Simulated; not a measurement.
Species: the hassium ion Hs2+. Configuration: [Rn] 5f14 6d5 7s1.

Method: scalar-relativistic Kohn-Sham, LDA (Slater exchange, Perdew-Wang correlation), spin-polarised, spherical densities, point nucleus; open shells are filled with parallel spins first (spin-orbit coupling, left out, can overturn this in heavy ions); computed with a radial shooting solver on a logarithmic mesh with Libxc functionals.

Energy parts (eV):
| part | energy |
|---|---|
| total | -1159300.79 |
| kinetic | 1507992.04 |
| electron-nucleus | -3065897.44 |
| Hartree | 415398.72 |
| exchange-correlation | -16794.10 |

Orbitals (lengths in bohr, moments of r in powers of bohr; r(max) is where P^2 peaks; r(90%) holds 90 % of the orbital's charge):
orbital  occ.  eigenvalue (eV)  r(90%)       <r^4>    r(max)
1s up       1        -175051.6  0.0198   7.711e-08  0.005750
1s down     1        -175051.6  0.0198   7.711e-08  0.005750
2s up       1        -35023.76  0.0693   9.641e-06   0.03665
2s down     1        -35023.61  0.0693   9.641e-06   0.03665
2p up       3        -26836.67  0.0717  0.00001109   0.03348
2p down     3        -26836.54  0.0717  0.00001109   0.03348
3s up       1        -9294.107   0.169   0.0003425    0.1056
3s down     1        -9294.033   0.169   0.0003425    0.1056
3p up       3        -7101.807   0.185   0.0004880    0.1134
3p down     3        -7101.732   0.185   0.0004879    0.1134
3d up       5        -5697.164   0.175   0.0003893   0.09360
3d down     5        -5697.053   0.175   0.0003893   0.09360
4s up       1        -2606.856   0.349    0.006467    0.2341
4s down     1        -2606.723   0.349    0.006467    0.2341
4p up       3        -1898.009   0.392     0.01022    0.2599
4p down     3        -1897.878   0.392     0.01022    0.2599
4d up       5        -1363.322   0.414     0.01244    0.2625
4d down     5        -1363.173   0.413     0.01243    0.2625
4f up       7        -851.1935   0.408     0.01164    0.2218
4f down     7        -851.0535   0.408     0.01164    0.2218
5s up       1        -661.7809   0.683     0.09664    0.4690
5s down     1        -661.5003   0.683     0.09663    0.4690
5p up       3        -428.3952   0.794      0.1750    0.5346
5p down     3        -428.1234   0.793      0.1748    0.5346
5d up       5        -237.3652   0.920      0.3132    0.5904
5d down     5        -237.0525   0.919      0.3116    0.5904
5f up       7         -62.5193    1.23       1.029    0.6704
5f down     7         -61.8378    1.22      0.9793    0.6697
6s up       1        -125.7734    1.44       1.924    0.9502
6s down     1        -124.4682    1.43       1.873    0.9477
6p up       3         -67.4694    1.85       5.135     1.162
6p down     3         -65.1111    1.83       4.921     1.154
6d up       5         -24.4786    2.81       26.61     1.567
6d down     0         -21.1387    2.86       28.98     1.545
6f up       0          -4.8560    8.06        1743     4.228
6f down     0          -4.1791    9.81        3790     5.476
7s up       1         -25.3464    3.48       64.05     2.211
7s down     0         -22.1483    3.63       74.90     2.233
7p up       0         -14.8049    4.68       207.3     2.949
7p down     0         -12.7860    5.05       279.2     3.097
7d up       0          -6.8208    7.51        1355     4.627
7d down     0          -6.2353    8.13        1861     5.022

The highest occupied level is 6d up at -24.479 eV. For comparison, the ionisation energy in NIST's Atomic Spectra Database is 29.3 eV (semi-empirical). In exact Kohn-Sham theory the highest level is minus the ionisation energy, but local and semilocal functionals leave it too shallow, through self-interaction and a potential that decays too fast; potentials with the right tail come closer. Summed over all electrons, <r^2> = 61.19 bohr^2, which gives a Langevin (diamagnetic) susceptibility term of -48.5 x 10^-6 cm^3/mol.

Cost: the run behind this needed 0.4 s of wall time on one thread (processor not recorded).
